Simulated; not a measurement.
The numbers below are computed, except where a source is named.
Problem. These are the eigenvalues of the occupied orbitals of an atom or ion with whole-number occupations (Ry). Level of theory: scalar-relativistic Kohn-Sham, PBE, spin-polarised, spherical densities, finite nucleus; Fermi nuclear charge, rms radius of each element as measured or else 0.836 A^(1/3) + 0.57 fm (a radial shooting solver on a logarithmic mesh with Libxc functionals).

orbital  eigenvalue
1s up     -10382.67
1s down   -10380.60
2s up     -2609.873
2s down   -2605.649
2p up     -2292.045

Which element is it, and in what charge state? The configuration may be excited. Open shells, if any, are filled with parallel spins first.

Solution. Z = 96, curium, charge +91: Cm91+ in [He] 2s2 2p1. The list shows which subshells hold electrons but not how many an open one holds; the 1s level, -5191.3 hartree, gives Z - s = 101.9 by -(Z - s)^2/2, which with screening and relativity narrows Z to a few neighbours, and the depths of the outer levels then fix element, charge and occupations together.

Timing: the calculation behind this took 0.06 s on one thread (processor not recorded).
